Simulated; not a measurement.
A set of 12 reactions (isomerisation), with CCSD(T)/CBS values in kJ/mol:

```tsv
reaction	ΔE
`F[CH2][SnH2][SiH3]` → `C[SiH2][SnH2][F]`	-186.5
`C=CB(N)[SiH2]F` → `B[SiH](F)CC=N`	189.8
`CCCCCl` → `CCC(C)Cl`	-12.9
`BrB1BC1` → `BrC1BB1`	120.4
`C=COC=O` → `O=CC1CO1`	85.4
`C=CC=[Se]` → `C1=C[Se]C1`	1.8
`C=CCC=O` → `C=COC=C`	62.9
`C1=NC[SiH2]1` → `C[SiH2]C#N`	-172.8
`CSC([SiH3])S` → `C[Si](C)(S)S`	-289.4
`C[SiH]1B[SiH2]1` → `BC1[SiH2][SiH2]1`	-48.2
`NC(=O)[SiH2]Cl` → `Cl[SiH]1NCO1`	-83.8
`C=CB(S)Cl` → `BSC(=C)Cl`	205.0
```

Gas-phase electronic energies from the program, PBE0-D4/def2-TZVP geometries. CCSD(T)/CBS adds triple-zeta CCSD(T) − MP2 to the extrapolated MP2 energy (def2 sets, frozen cores). Functionals use def2-TZVPP. B3LYP here is the variant with VWN-RPA as its local correlation; programs differ in this. Elements past krypton have def2 core potentials. For Br, Se, Sn outer-core shells are correlated without core-valence functions, which leaves a few kJ/mol of doubt a bond. Scalar relativity is left out up to krypton. One conformer a species, not always the lowest. Close contacts that the SMILES don't draw, and that count in the energies: H···B 1.49 Å in `BrB1BC1`; H···B 1.41 Å in `BrC1BB1`.

(1) Give the mean, mean absolute and largest difference (level minus CCSD(T)/CBS, kJ/mol) for: r2SCAN-D4, PBE0-D4, B3LYP-D4, ωB97X-V, ωB97M-V, PBE, r2SCAN, PBE0, B3LYP, HF/def2-TZVPP, CCSD/def2-TZVPP, HF/def2-QZVPP, SCS-MP2/def2-QZVPP, MP2/CBS(def2). (Estimate.)

The largest T1 diagnostic in the set is 0.018, for `C=CC=[Se]` (customary mark 0.02).

CCSD(T)/CBS is a level of theory with its own doubt, and the functionals carry their triple-zeta basis error, so these figures describe this set and don't rank the functionals.

Answers

(1) The program gave:
```csv
level,mean,mean absolute,largest
r2SCAN-D4,0.3,5.1,18.2
PBE0-D4,1.1,7.2,24.6
B3LYP-D4,3.5,6.8,26.0
ωB97X-V,-2.3,6.7,-16.2
ωB97M-V,-0.9,3.3,-10.5
PBE,4.5,11.2,34.2
r2SCAN,0.3,5.1,18.3
PBE0,1.3,7.4,23.1
B3LYP,3.9,7.2,27.3
HF/def2-TZVPP,-1.4,12.4,-31.5
CCSD/def2-TZVPP,-0.8,4.5,-9.3
HF/def2-QZVPP,-2.0,11.8,-31.8
SCS-MP2/def2-QZVPP,-3.1,4.8,-15.5
MP2/CBS(def2),-3.7,5.3,-10.6
```

Wall times of runs on species here (7 to 14 atoms): PBE0-D4/def2-TZVPP single point (24 runs), 0.8 to 6.5 s each; r2SCAN-D4/def2-TZVPP single point (24 runs), 1.2 to 8 s each; B97M-V/def2-TZVPP single point (15 runs), 3 to 17 s each; wB97M-V/def2-TZVPP single point (24 runs), 2.6 to 22 s each; PBE0-D4/def2-TZVP relaxation (24 runs), 12 to 54 s each; PBE0-D4/def2-TZVP vibrational analysis (15 runs), 62 s to 3.6 min each. They ran on 2 to 4 threads of various AMD EPYC, Arm Neoverse and Intel Xeon processors (where recorded). Some hosts were shared with other jobs. The program was a development build.
